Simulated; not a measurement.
Values are calculated unless marked as measured or tabulated.
Dispersion coefficients C6 (hartree bohr^6) between ground-configuration atoms and ions, from the Casimir-Polder integral (3/pi) of alpha_A(iw) alpha_B(iw). Level of theory: scalar-relativistic Kohn-Sham, LDA (Slater exchange, VWN5 correlation), spin-unpolarised, spherical densities, finite nucleus; Fermi nuclear charge, rms radius of each element as measured or else 0.836 A^(1/3) + 0.57 fm (a radial shooting solver on a logarithmic mesh with Libxc functionals). Response by self-consistent Sternheimer equations with the Hartree and adiabatic LDA kernel, the relativistic mass of each level held fixed and spin-orbit coupling left out. For heavy and open-shell atoms this level of theory can miss by tens of per cent.

C6,Bk3+,Ne,Tb3+,Sg3+,B+,Hs+,Mn+,Cl3+
Bk3+,58.23,,,,,,,
Ne,20.69,7.403,,,,,,
Tb3+,42.33,15.03,30.79,,,,,
Sg3+,64.81,23.18,47.00,73.05,,,,
B+,33.95,12.57,24.34,40.67,29.13,,,
Hs+,124.9,45.45,90.13,144.7,91.08,304.0,,
Mn+,75.73,27.85,54.25,90.44,64.29,200.9,144.0,
Cl3+,25.38,9.187,18.40,28.86,16.81,58.61,36.85,11.68

Static polarisabilities (bohr^3): Bk3+ ([Rn] 5f8) 8.163, Ne ([Ne]) 3.055, Tb3+ ([Xe] 4f8) 5.660, Sg3+ ([Rn] 5f14 6d3) 10.81, B+ ([He] 2s2) 10.77, Hs+ ([Rn] 5f14 6d5 7s2) 28.15, Mn+ ([Ar] 3d5 4s1) 27.36, Cl3+ ([Ne] 3s2 3p2) 4.307. The combination rule 2 Ca Cb / ((alpha_b/alpha_a) Ca + (alpha_a/alpha_b) Cb) gives 41.71 for B+-Sg3+, against 40.67 from the integral.

Cost: 8 timed runs behind this took 0.11 to 1.3 s of wall time each (median 0.6 s), on one thread (processor not recorded).
